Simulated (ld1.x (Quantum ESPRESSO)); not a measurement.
**Building the PAW potential for Th (BP86, fully relativistic).**

The input file (ld1.x (Quantum ESPRESSO) 7.5):

```
&input
   title='Th', zed=90., rel=2, dft='BP', iswitch=3,
   config='[Rn] 5f0 6d2.5 7s1.5 7p0', rel_dist='average',
   nld=7, rlderiv=4.20, eminld=-5.0, emaxld=5.0, deld=0.02
 /
 &inputp
   pseudotype=3, lpaw=.true., tm=.true., lloc=-1, rcloc=2.55,
   nlcc=.false.,
   which_augfun='PSQ', rmatch_augfun=0.95,
   file_pseudopw='Th.UPF', file_wfcaegen='ae.wfc', file_wfcncgen='nc.wfc', file_beta='beta', file_chi='chi', file_wfcusgen='us.wfc'
 /
8
6S  1  0   2.00   0.00  2.50  2.75  0.0
7S  2  0   1.50   0.00  2.50  2.75  0.0
6P  2  1   6.00   0.00  2.40  2.90  0.0
7P  3  1   0.00   0.00  2.40  2.90  0.0
6D  3  2   2.50   0.00  2.90  3.85  0.0
6D  3  2   0.00   1.65  2.90  3.85  0.0
5F  4  3   0.00   0.00  1.25  1.55  0.0
5F  4  3   0.00   2.35  1.25  1.55  0.0
 &test
   configts(1)='5f0 6s2 6p6 6d2.5 7s1.5 7p0'
 /
```

Command:

```bash
ld1.x < Th.in > Th.out
```

The program printed (shortened: banner, matrices, multipoles, cross overlaps and the repeated all-electron block are left out):

```
Program LD1 v.7.5
 classical turning point too close to mesh           7           0          -1
 classical turning point too close to mesh           7           1           1
 classical turning point too close to mesh           7           1          -2
 state nlj           5           3   2.5000000000000000       not converged
 state nlj           5           3   3.5000000000000000       not converged
     --------------------------- All-electron run ----------------------------

     Th
     dirac relativistic calculation

     atomic number is 90.00
     dft =BP   lsd =0 sic =0 latt =0  beta=0.20 tr2=1.0E-14
     Exchange-correlation= BP
                           (   1   1   1   1   0   0   0)
     mesh =1289 r(mesh) =  99.50325 a.u. xmin = -7.00 dx = 0.01250
     1 Ry =  13.60569312 eV, c = 137.03599908

     n l j   nl                  e(Ry)          e(Ha)          e(eV)
     Spin orbit split results
     1 0 0.5 1S 1( 2.00)     -8072.2115     -4036.1058   -109828.0332
     2 0 0.5 2S 1( 2.00)     -1495.0937      -747.5468    -20341.7860
     2 1 0.5 2P 1( 2.00)     -1440.3530      -720.1765    -19597.0005
     2 1 1.5 2P 1( 4.00)     -1187.8097      -593.9049    -16160.9745
     3 0 0.5 3S 1( 2.00)      -374.5956      -187.2978     -5096.6332
     3 1 0.5 3P 1( 2.00)      -349.7944      -174.8972     -4759.1946
     3 1 1.5 3P 1( 4.00)      -291.9522      -145.9761     -3972.2126
     4 0 0.5 4S 1( 2.00)       -94.1338       -47.0669     -1280.7556
     4 1 0.5 4P 1( 2.00)       -83.0503       -41.5252     -1129.9574
     4 1 1.5 4P 1( 4.00)       -68.1441       -34.0721      -927.1479
     3 2 1.5 3D 1( 4.00)      -252.4772      -126.2386     -3435.1267
     3 2 2.5 3D 1( 6.00)      -240.6173      -120.3087     -3273.7652
     5 0 0.5 5S 1( 2.00)       -20.6921       -10.3461      -281.5310
     5 1 0.5 5P 1( 2.00)       -16.4781        -8.2391      -224.1962
     5 1 1.5 5P 1( 4.00)       -13.0622        -6.5311      -177.7206
     4 2 1.5 4D 1( 4.00)       -50.4335       -25.2167      -686.1823
     4 2 2.5 4D 1( 6.00)       -47.6787       -23.8393      -648.7011
     6 0 0.5 6S 1( 2.00)        -3.3252        -1.6626       -45.2421
     5 2 1.5 5D 1( 4.00)        -6.9110        -3.4555       -94.0294
     5 2 2.5 5D 1( 6.00)        -6.4087        -3.2044       -87.1954
     4 3 2.5 4F 1( 6.00)       -24.4566       -12.2283      -332.7483
     4 3 3.5 4F 1( 8.00)       -23.7543       -11.8771      -323.1934
     6 1 0.5 6P 1( 2.00)        -2.1139        -1.0569       -28.7605
     6 1 1.5 6P 1( 4.00)        -1.5401        -0.7700       -20.9535
     5 3 2.5 5F 1( 0.00)        -0.2691        -0.1345        -3.6608
     5 3 3.5 5F 1( 0.00)        -0.2216        -0.1108        -3.0148
     6 2 1.5 6D 1( 1.00)        -0.2364        -0.1182        -3.2157
     6 2 2.5 6D 1( 1.50)        -0.1997        -0.0999        -2.7173
     7 0 0.5 7S 1( 1.50)        -0.3208        -0.1604        -4.3652
     7 1 0.5 7P 1( 0.00)        -0.1251        -0.0625        -1.7016
     7 1 1.5 7P 1( 0.00)        -0.0819        -0.0410        -1.1146
     Averaged results
     1 0     1S 1( 2.00)     -8072.2115     -4036.1058   -109828.0332
     2 0     2S 1( 2.00)     -1495.0937      -747.5468    -20341.7860
     2 1     2P 1( 6.00)     -1271.9908      -635.9954    -17306.3165
     3 0     3S 1( 2.00)      -374.5956      -187.2978     -5096.6332
     3 1     3P 1( 6.00)      -311.2329      -155.6165     -4234.5399
     4 0     4S 1( 2.00)       -94.1338       -47.0669     -1280.7556
     4 1     4P 1( 6.00)       -73.1129       -36.5564      -994.7511
     3 2     3D 1(10.00)      -245.3612      -122.6806     -3338.3098
     5 0     5S 1( 2.00)       -20.6921       -10.3461      -281.5310
     5 1     5P 1( 6.00)       -14.2009        -7.1004      -193.2125
     4 2     4D 1(10.00)       -48.7806       -24.3903      -663.6936
     6 0     6S 1( 2.00)        -3.3252        -1.6626       -45.2421
     5 2     5D 1(10.00)        -6.6097        -3.3048       -89.9290
     4 3     4F 1(14.00)       -24.0552       -12.0276      -327.2883
     6 1     6P 1( 6.00)        -1.7313        -0.8657       -23.5558
     5 3     5F 1( 0.00)        -0.2419        -0.1210        -3.2917
     6 2     6D 1( 2.50)        -0.2144        -0.1072        -2.9167
     7 0     7S 1( 1.50)        -0.3208        -0.1604        -4.3652
     7 1     7P 1( 0.00)        -0.0963        -0.0482        -1.3103

     final scf error:  2.6E-15 reached in  31 iterations

     Etot =  -53078.482648 Ry,  -26539.241324 Ha, -722169.546343 eV

     Ekin =   64385.999113 Ry,   32192.999557 Ha,  876016.145352 eV
     Encl = -136403.265483 Ry,  -68201.632742 Ha,-1855860.971137 eV
     Eh   =   19863.447887 Ry,    9931.723944 Ha,  270255.976320 eV
     Exc  =    -924.664165 Ry,    -462.332083 Ha,  -12580.696878 eV

     normalization and overlap integrals

     s(1S/1S) =  1.000000  <r> =   0.0141  <r2> =    0.0003  r(max) =   0.0084
     s(2S/2S) =  1.000000  <r> =   0.0584  <r2> =    0.0041  r(max) =   0.0498
     s(2P/2P) =  1.000000  <r> =   0.0474  <r2> =    0.0028  r(max) =   0.0364
     s(2P/2P) =  1.000000  <r> =   0.0574  <r2> =    0.0040  r(max) =   0.0445
     s(3S/3S) =  1.000000  <r> =   0.1520  <r2> =    0.0266  r(max) =   0.1405
     s(3P/3P) =  1.000000  <r> =   0.1430  <r2> =    0.0240  r(max) =   0.1320
     s(3P/3P) =  1.000000  <r> =   0.1610  <r2> =    0.0301  r(max) =   0.1477
     s(4S/4S) =  1.000000  <r> =   0.3314  <r2> =    0.1241  r(max) =   0.3167
     s(4P/4P) =  1.000000  <r> =   0.3303  <r2> =    0.1243  r(max) =   0.3128
     s(4P/4P) =  1.000000  <r> =   0.3663  <r2> =    0.1525  r(max) =   0.3457
     s(3D/3D) =  1.000000  <r> =   0.1390  <r2> =    0.0227  r(max) =   0.1151
     s(3D/3D) =  1.000000  <r> =   0.1443  <r2> =    0.0243  r(max) =   0.1195
     s(5S/5S) =  1.000000  <r> =   0.6978  <r2> =    0.5445  r(max) =   0.6621
     s(5P/5P) =  1.000000  <r> =   0.7287  <r2> =    0.5962  r(max) =   0.6789
     s(5P/5P) =  1.000000  <r> =   0.8077  <r2> =    0.7322  r(max) =   0.7503
     s(4D/4D) =  1.000000  <r> =   0.3643  <r2> =    0.1530  r(max) =   0.3329
     s(4D/4D) =  1.000000  <r> =   0.3753  <r2> =    0.1621  r(max) =   0.3457
     s(6S/6S) =  1.000000  <r> =   1.5380  <r2> =    2.6412  r(max) =   1.4193
     s(5D/5D) =  1.000000  <r> =   0.9137  <r2> =    0.9482  r(max) =   0.8189
     s(5D/5D) =  1.000000  <r> =   0.9420  <r2> =    1.0081  r(max) =   0.8502
     s(4F/4F) =  1.000000  <r> =   0.3676  <r2> =    0.1589  r(max) =   0.2938
     s(4F/4F) =  1.000000  <r> =   0.3732  <r2> =    0.1635  r(max) =   0.2975
     s(6P/6P) =  1.000000  <r> =   1.7224  <r2> =    3.3329  r(max) =   1.5491
     s(6P/6P) =  1.000000  <r> =   1.9517  <r2> =    4.2876  r(max) =   1.7336
     s(5F/5F) =  1.000000  <r> =   1.5983  <r2> =    3.2203  r(max) =   1.1476
     s(5F/5F) =  1.000000  <r> =   1.6517  <r2> =    3.4687  r(max) =   1.1621
     s(6D/6D) =  1.000000  <r> =   3.1090  <r2> =   11.4320  r(max) =   2.3993
     s(6D/6D) =  1.000000  <r> =   3.2926  <r2> =   12.8663  r(max) =   2.5223
     s(7S/7S) =  1.000000  <r> =   4.1027  <r2> =   18.9812  r(max) =   3.5349
     s(7P/7P) =  1.000000  <r> =   5.3433  <r2> =   32.6267  r(max) =   4.4825
     s(7P/7P) =  1.000000  <r> =   6.2085  <r2> =   44.2802  r(max) =   5.1433

     ------------------------ End of All-electron run ------------------------

     --------------------- Generating PAW atomic setup --------------------

      Generating local potential from pseudized AE potential:
      Matching radius rcloc =   2.5500

      Local pseudo, rcloc= 2.522 Estimated cut-off energy=     3.95 Ry

      Computing core charge for PAW:

       r > 1.25 : true rho core
       r < 1.25 : rho core = a sin(br)/r    a=  14.78  b=   2.16

      Integrated core pseudo-charge :  10.96

     Fully relativistic calculation: |psi|^2

     Wfc 6S LC norm =  0.99973242 SC norm =  0.00026758 missing  0.00000000
     Speed at rcutus      0.350 a.u.,  v/c =  0.002555,  (v/c)^2 = -0.00000653

     Wfc 7S LC norm =  0.99996346 SC norm =  0.00003540 missing  0.00000113
     Speed at rcutus      0.479 a.u.,  v/c =  0.003493,  (v/c)^2 =  0.00001220

     Wfc 6P LC norm =  0.99978688 SC norm =  0.00021312 missing  0.00000000
     Speed at rcutus      0.284 a.u.,  v/c =  0.002072,  (v/c)^2 = -0.00000429

     Wfc 6P LC norm =  0.99983287 SC norm =  0.00016709 missing  0.00000004
     Speed at rcutus      0.253 a.u.,  v/c =  0.001849,  (v/c)^2 = -0.00000342

     Wfc 7P LC norm =  0.99997978 SC norm =  0.00002012 missing  0.00000011
     Speed at rcutus      0.313 a.u.,  v/c =  0.002284,  (v/c)^2 =  0.00000522

     Wfc 7P LC norm =  0.99998501 SC norm =  0.00001317 missing  0.00000182
     Speed at rcutus      0.183 a.u.,  v/c =  0.001337,  (v/c)^2 =  0.00000179

     Wfc 6D LC norm =  0.99993387 SC norm =  0.00006610 missing  0.00000002
     Speed at rcutus      0.265 a.u.,  v/c =  0.001935,  (v/c)^2 =  0.00000374

     Wfc 6D LC norm =  0.99994117 SC norm =  0.00005733 missing  0.00000150
     Speed at rcutus      0.290 a.u.,  v/c =  0.002113,  (v/c)^2 =  0.00000446

     Wfc 5F LC norm =  0.99975133 SC norm =  0.00024867 missing  0.00000000
     Speed at rcutus      1.680 a.u.,  v/c =  0.012258,  (v/c)^2 =  0.00015027

     Wfc 5F LC norm =  0.99976344 SC norm =  0.00023639 missing  0.00000018
     Speed at rcutus      1.687 a.u.,  v/c =  0.012311,  (v/c)^2 =  0.00015155
      Wfc-us  6S rcutus= 2.719  Estimated cut-off energy=     7.78 Ry
      Wfc-us  7S rcutus= 2.719  Estimated cut-off energy=    15.75 Ry
      Wfc-us  6P rcutus= 2.931  Estimated cut-off energy=    10.22 Ry
      Wfc-us  6P rcutus= 2.931  Estimated cut-off energy=     9.95 Ry
      Wfc-us  7P rcutus= 2.931  Estimated cut-off energy=    19.01 Ry
      Wfc-us  7P rcutus= 2.931  Estimated cut-off energy=    18.11 Ry
      Wfc-us  6D rcutus= 3.858  Estimated cut-off energy=     7.85 Ry
      Wfc-us  6D rcutus= 3.858  Estimated cut-off energy=     7.79 Ry
      Wfc-us  6D rcutus= 3.858  Estimated cut-off energy=     7.63 Ry
      Wfc-us  6D rcutus= 3.858  Estimated cut-off energy=     7.48 Ry
      Wfc-us  5F rcutus= 1.569  Estimated cut-off energy=    63.34 Ry
      Wfc-us  5F rcutus= 1.569  Estimated cut-off energy=    63.23 Ry
      Wfc-us  5F rcutus= 1.569  Estimated cut-off energy=    83.76 Ry
      Wfc-us  5F rcutus= 1.569  Estimated cut-off energy=    81.62 Ry

     Required augmentation: PSQ   radius:    0.950000

     Q pseudized with Bessel functions
     Expected ecutrho=     589.8262 due to l1=  3   l2=  3

     Estimated PAW energy = -983.476541 Ryd

     ------------------- End of pseudopotential generation -------------------

 classical turning point too close to mesh           7           0          -1
 classical turning point too close to mesh           7           1           1
 classical turning point too close to mesh           7           1          -2
 state nlj           5           3   2.5000000000000000       not converged
 state nlj           5           3   3.5000000000000000       not converged
     Computing logarithmic derivative in   4.18480
     Message from routine run_pseudo:
     Warning: convergence not achieved
     Computing logarithmic derivative in   4.18480
     Computing the partial wave expansion
     R is outside the sphere for l=    0 j= 0.50
     R is outside the sphere for l=    0 j= 0.50
     R is outside the sphere for l=    1 j= 0.50
     R is outside the sphere for l=    1 j= 0.50
     R is outside the sphere for l=    1 j= 1.50
     R is outside the sphere for l=    1 j= 1.50
     R is outside the sphere for l=    2 j= 1.50
     R is outside the sphere for l=    2 j= 1.50
     R is outside the sphere for l=    2 j= 2.50
     R is outside the sphere for l=    2 j= 2.50
     R is outside the sphere for l=    3 j= 2.50
     R is outside the sphere for l=    3 j= 2.50
     R is outside the sphere for l=    3 j= 3.50
     R is outside the sphere for l=    3 j= 3.50

     ---------------------- Testing the pseudopotential ----------------------

     Th
     dirac relativistic calculation

     atomic number is 90.00   valence charge is 12.00
     dft = SLA  PZ   B88  P86   lsd =0 sic =0 latt =0  beta=0.20 tr2=1.0E-14
     mesh =1289 r(mesh) =  99.50325 xmin = -7.00 dx = 0.01250

     n l  j  nl             e AE (Ry)       e PS (Ry)    De AE-PS (Ry)
     4 3 2.5 5F   1( 0.00)       -0.26906       -0.26864       -0.00042
     4 3 3.5 5F   1( 0.00)       -0.22158       -0.22117       -0.00041
     1 0 0.5 6S   1( 2.00)       -3.32523       -3.32478       -0.00045
     2 1 0.5 6P   1( 2.00)       -2.11386       -2.11343       -0.00043
     2 1 1.5 6P   1( 4.00)       -1.54005       -1.53965       -0.00040
     3 2 1.5 6D   1( 1.00)       -0.23635       -0.23626       -0.00009
     3 2 2.5 6D   1( 1.50)       -0.19972       -0.19968       -0.00004
     2 0 0.5 7S   1( 1.50)       -0.32083       -0.32108        0.00024
     3 1 0.5 7P   1( 0.00)       -0.12507       -0.12541        0.00035
     3 1 1.5 7P   1( 0.00)       -0.08192       -0.08223        0.00031

     eps = 1.4E-12  iter =201

     Etot =  -53078.482648 Ry,  -26539.241324 Ha, -722169.546343 eV
     Etotps =  -983.477770 Ry,    -491.738885 Ha,  -13380.896727 eV

     Ekin =     151.726855 Ry,      75.863428 Ha,    2064.349034 eV
     Encl =    -267.133766 Ry,    -133.566883 Ha,   -3634.540047 eV
     Ehrt =      56.593866 Ry,      28.296933 Ha,     769.998770 eV
     Ecxc =    -924.664725 Ry,    -462.332362 Ha,  -12580.704484 eV

     ---------------------- End of pseudopotential test ----------------------
```

Generation and configuration tests took about 6.2 s on one core of a shared server CPU.
